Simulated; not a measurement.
Mg XII, configuration 1s1 (the NIST ground configuration). All-electron calculation, non-relativistic Kohn-Sham, LDA (Slater exchange, Perdew-Wang correlation), spin-polarised, spherical densities, point nucleus; open shells are filled with parallel spins first. Program: a radial shooting solver on a logarithmic mesh with Libxc functionals.

Radial electron density D(r) = 4 pi r^2 rho(r):

```
   r/bohr * D(r) (the largest magnitude, 6.45, reaches the edge; | marks zero)
 0.005221 |*
 0.006078 | *
 0.007075 | *
 0.008237 |  *
 0.009589 |   *
  0.01116 |     *
    0.013 |      *
  0.01513 |        *
  0.01761 |           *
   0.0205 |              *
  0.02387 |                  *
  0.02779 |                      *
  0.03209 |                           *
  0.03736 |                                *
  0.04349 |                                      *
  0.05063 |                                            *
  0.05895 |                                                *
  0.06862 |                                                    *
  0.07989 |                                                      *
    0.093 |                                                     *
   0.1083 |                                                  *
    0.126 |                                            *
   0.1467 |                                     *
   0.1708 |                            *
   0.1973 |                   *
   0.2297 |            *
   0.2674 |      *
   0.3113 |  *
   0.3624 |*
   0.4218 *
   0.4911 *
```

D(r) has 1 maximum, at r = 0.0838 bohr.

The calculation behind this needed 0.05 s of wall time on one thread of Arm Neoverse V1. The host was shared with other jobs.
